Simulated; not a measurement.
C₂H₉NSi, singlet: at a first-order saddle point.

in.yaml

```yaml
crystal:
  periodic: [false, false, false]
  atoms:
    - {symbol: Si, position_ang: [-0.528958, 0.273205, 0.951405]}
    - {symbol: N, position_ang: [0.826035, 0.072355, -0.352590]}
    - {symbol: C, position_ang: [1.754879, -1.020307, -0.182923]}
    - {symbol: H, position_ang: [0.921659, 0.945814, 0.695633]}
    - {symbol: H, position_ang: [-0.927389, -1.137869, 1.301734]}
    - {symbol: C, position_ang: [-1.953140, 0.999249, -0.042623]}
    - {symbol: H, position_ang: [0.656782, 0.347701, -1.313038]}
    - {symbol: H, position_ang: [1.315437, -1.983822, -0.467902]}
    - {symbol: H, position_ang: [2.676275, -0.864906, -0.748776]}
    - {symbol: H, position_ang: [2.016924, -1.087158, 0.879873]}
    - {symbol: H, position_ang: [-1.684696, 1.972913, -0.460036]}
    - {symbol: H, position_ang: [-2.825459, 1.150148, 0.599303]}
    - {symbol: H, position_ang: [-2.248149, 0.332879, -0.860057]}
basis:
  gaussian: {orbitals: def2-SVP}
hamiltonian: {xc: pbe, dispersion: d4}
```

Launched with

```bash
dft run in.yaml --threads 4 --pin off --events-out ev --progress --plain --max-ram 9574MiB
```

Output of the program:

```
Functional definition: PBE
  name "PBE"
  cite "Perdew, Burke & Ernzerhof, Phys. Rev. Lett. 77, 3865 (1996) doi:10.1103/PhysRevLett.77.3865"
  parent pbe
  parameter kappa = 0.804
  parameter beta = 0.06672455060314922
  exchange = pbe_x(kappa = kappa, mu = beta*pi^2/3)
  correlation = pbe_c(beta = beta)
1206 factors; their error is unknown
mean field evaluation 1: about -11557.7227 eV, gradient 7.7e1 eV
mean field evaluation 2: about -11514.2145 eV, gradient 1.4e2 eV
mean field evaluation 4: about -11571.3131 eV, gradient 1.4e1 eV
mean field evaluation 8: about -11571.8714 eV, gradient 8.0e-2 eV
mean field evaluation 16: about -11571.7976 eV, gradient 9.9e-5 eV
mean field -11571.79761661 eV, -425.2557187642 hartree, gradient 3.7e-5 eV, S^2 0.000000; 0 other end points of the search recorded, 0 dependent functions left out
reference -11571.79765296 eV, -425.2557201000 hartree; 21, 21 occupied and 84, 84 virtual orbitals, 1206 factors
Total energy: -11572.02997757 eV, -425.2642578720 hartree
```

The lines “mean field evaluation” count trial sets of orbitals through the whole run, from several starts and some on an approximate energy, so they need not fall steadily or lie above the final value.

The run took about 0.8 s on 4 CPU threads of an Arm Neoverse V2 (shared host).
